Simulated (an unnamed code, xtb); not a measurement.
**CHBrGaI+: where a starting geometry ends**

The starting geometry of this gas-phase doublet has its atoms placed at random.

```xyz
5

C    -0.0562   -0.6140    1.4510
Br    1.2560    0.5847    1.2190
Ga   -0.3363   -1.3928   -0.5532
I    -1.3744    0.9765   -0.2047
H     0.3169    0.9466   -0.5478
```

**Question.** Guess where an optimisation with r2SCAN-D4/def2-SVP ends from this start.

**Answer.** It ends as a structure with I4 bridging C1 and H5, given below by its coordinates. Distances that change by over a tenth: Br2–I4 (3.02 → 3.53 Å). Contacts that open: Ga3–I4 (2.61 → 3.99 Å). Contacts that close: C1–I4 (2.65 → 2.36 Å).

The energy falls by 2.26 eV over 18 steps:

| step | E − E(last) (eV) |
| --- | --- |
| 1 | 2.264 |
| 3 | 0.881 |
| 5 | 0.373 |
| 7 | 0.182 |
| 9 | 0.102 |
| 10 | 0.056 |
| 12 | 0.014 |
| 14 | 0.002 |
| 16 | 0.000 |
| 18 | 0.000 |

Final geometry (Å):

```yaml
atoms:
  - { symbol: C, position_ang: [0.0747, -0.4144, 0.6478] }
  - { symbol: Br, position_ang: [1.3291, 0.0566, 1.9102] }
  - { symbol: Ga, position_ang: [-0.1649, -2.4459, 0.0037] }
  - { symbol: I, position_ang: [-1.2736, 1.3849, -0.0657] }
  - { symbol: H, position_ang: [-0.1593, 1.9198, -1.1317] }
```

From the same start GFN2-xTB reaches the same bonding as this run.

From so rough a start the end depends on the optimiser's path, so another program may land elsewhere. The end wasn't checked by frequencies. Open shells are spin-unrestricted. Atoms past krypton carry core potentials, without spin–orbit terms. Run with the unnamed code, 3.4 min on 2 threads of Arm Neoverse V1, on a shared host.
